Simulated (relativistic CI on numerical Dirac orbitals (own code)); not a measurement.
Sensitivity of the levels of Bh⁸⁺ to α and to the nuclear radius

Computed by Dirac-Coulomb-Breit CI, orbitals from a KLI potential per configuration, derivatives by finite differences, unscaled Slater integrals, QED left out (own radial code, finite nucleus).

Configurations in the expansion (outside the closed core [Xe] 4f14 5d10): 5f13.6s2.6p6, 5f14.6s2.6p5, 5f13.6s2.6p5.6d, 5f14.6s2.6p4.6d, 5f12.6s2.6p6.6d, 5f14.6s2.6p4.7s, 5f13.6s2.6p5.6f, 5f14.6s.6p6. Levels of other configurations are missing.

With x = (α/α₀)² − 1 an excitation energy changes as ω = ω₀ + qx; K = 2q/ω₀ is the relative enhancement. Terms are leading LS components, so labels can repeat. The field-shift factor is F = δν/δ⟨r²⟩ for the transition from the lowest level.

Lowest level 5f14.6s2.6p5 2P°_3/2.

```
                 Level  ω₀ (cm⁻¹)  q (cm⁻¹)        K  F (GHz/fm²)
  5f13.6s2.6p6 2F°_7/2      16357   -158100    -19.3          113
  5f13.6s2.6p6 2F°_5/2      48677   -131900    -5.42          130
  5f14.6s2.6p5 2P°_1/2     257157    469600     3.65         -667
5f14.6s2.6p4.6d 4D_3/2     305862      2151   0.0141          111
5f14.6s2.6p4.6d 4D_5/2     309720      5370   0.0347          110
5f14.6s2.6p4.6d 2P_1/2     311323      5822   0.0374          105
5f14.6s2.6p4.6d 4F_7/2     315535    -15060  -0.0955          125
5f13.6s2.6p5.6d 4D_7/2     321219   -139700    -0.87          211
5f13.6s2.6p5.6d 2G_7/2     326464    -84290   -0.516          184
5f14.6s2.6p4.6d 4F_9/2     329927    -44450   -0.269          166
5f13.6s2.6p5.6d 4P_5/2     330622   -141800   -0.858          228
5f14.6s2.6p4.6d 2D_3/2     331483    -89270   -0.539          195
5f13.6s2.6p5.6d 4G_9/2     332161   -120400   -0.725          207
```

At this charge configurations can still be misplaced by up to about 7 % of their energy. Levels and lines within the n = 5 or 6 shells can be off by up to 10 % or somewhat more, and those that change n by about 2 %, since core polarisation is missing. Levels that differ in their count of f electrons can be misplaced by several ten thousand cm⁻¹, since the correlation energy of f electrons is missing or only estimated; rates across such gaps can be off by orders of magnitude. The computed lowest level isn't the tabulated ground level, which NIST ASD gives as 5f13 2F°7/2.
